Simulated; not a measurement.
System: BH2S, charge 0, doublet. BH2S (SMILES B[S], doublet).
B3LYP-D3(BJ)/def2-TZVP minimum from the program:
```
B
H 1 1.1949
H 1 1.1949 2 120.46
S 1 1.7236 2 119.77 3 -180.00
```
Charge 0, spin multiplicity 2.

Atomisation energy term by term, kcal/mol (programs: the program). Open shells are spin-unrestricted; no spin-orbit coupling. Correlated methods leave the cores frozen. Rows without X2C or -DK are non-relativistic. CBS(X,Y): correlation extrapolated as X^-3, Hartree-Fock from the larger set (Q,5: extrapolated as (X+1)exp(-9√X)). A bracket is a step between two methods taken in the basis named. '+ core + X2C': CCSD(T) terms for core correlation (cc-pwCVTZ, 1s frozen past Ne) and scalar relativity (cc-pVTZ-DK). For partners of very few electrons the exact lower level stands in for a higher one.

```csv
term,basis,kcal/mol
Hartree-Fock,"CBS(cc-pV(Q+d)Z,cc-pV(5+d)Z)",225.14
CCSD correlation,"CBS(cc-pV(Q+d)Z,cc-pV(5+d)Z)",55.86
(T),"CBS(cc-pV(Q+d)Z,cc-pV(5+d)Z)",4.26
CCSDT(Q) - CCSD(T),cc-pV(T+d)Z,0.44
CCSDTQ - CCSDT(Q),cc-pV(D+d)Z,-0.02
core correlation,cc-pwCVTZ,1.49
scalar relativity,"X2C, cc-pVTZ-DK",-0.25
minus zero-point energy,"B3LYP-D3(BJ)/def2-TZVP, harmonic",-12.26
sum: D0,,274.7
```

The step beyond CCSD(T) by other levels: CCSDTQ in cc-pV(D+d)Z 0.48; CCSDT(Q) in cc-pV(D+d)Z 0.51 kcal/mol.
